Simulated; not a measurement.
## What each rung costs, and what it gives

The pair of CO (SMILES [C-]#[O+], atoms 1–2) and BF₃ (SMILES FB(F)F, atoms 3–6), both closed shells, in one local arrangement (a lower one may exist), relaxed at PBE0-D4/def2-TZVP:

```xyz
6
angstrom
C -0.0581 0.1576 -2.8441
O -0.0338 0.0950 -1.7220
F -1.1259 -0.6958 1.1311
B 0.0228 -0.0627 1.1344
F 1.1449 -0.7401 1.0850
F 0.0500 1.2461 1.2156
```

Interaction energies are counterpoise-corrected; the time is that of the whole pair.

Basis: as named in each row; cores frozen in the correlated methods. B3LYP uses VWN-RPA correlation. Extrapolation: Hartree–Fock as exp(−7.88 √X), correlation as X^−2.97.

Times are rough, for one single point on 4 threads of a shared host (Arm Neoverse V1).

The estimate by CCSD(T) at an estimated basis limit (MP2 extrapolated from triple and quadruple zeta, plus CCSD(T) − MP2 in triple zeta) is -6.0 kJ/mol.

```
   method        basis  time (s)  interaction energy (kJ/mol)  method less estimate
       HF       STO-3G   under 1                         -4.4                   1.6
   PBE-D4       STO-3G   under 1                         -4.5                   1.5
    SPW92     def2-SVP   under 1                         -7.5                  -1.5
   PBE-D4     def2-SVP   under 1                         -5.5                   0.5
 B3LYP-D4        6-31G   under 1                        -11.3                  -5.3
  PBE0-D4     def2-SVP   under 1                         -6.2                  -0.2
   PBE-D4  def2-TZVPPD         1                         -5.7                   0.4
revPBE-D4  def2-TZVPPD         2                         -5.4                   0.6
  BLYP-D4  def2-TZVPPD         2                         -5.4                   0.6
 B3LYP-D4  def2-TZVPPD         2                         -6.4                  -0.4
  PBE0-D4  def2-TZVPPD         2                         -6.0                   0.0
 HSE06-D4  def2-TZVPPD         2                         -6.0                   0.1
  wB97M-V     def2-SVP         2                         -6.6                  -0.6
  CCSD(T)     def2-SVP         3                         -3.6                   2.4
r2SCAN-D4  def2-TZVPPD         3                         -6.5                  -0.4
   B2PLYP  def2-TZVPPD         5                         -3.2                   2.8
  wB97X-V  def2-TZVPPD         6                         -6.4                  -0.4
   B97M-V  def2-TZVPPD         6                         -6.3                  -0.3
  wB97M-V  def2-TZVPPD         6                         -6.2                  -0.2
      MP2  def2-QZVPPD        12                         -4.6                   1.4
  CCSD(T)  def2-TZVPPD       160                         -5.4                   0.7
```

The T1 diagnostic stays at or below 0.020.
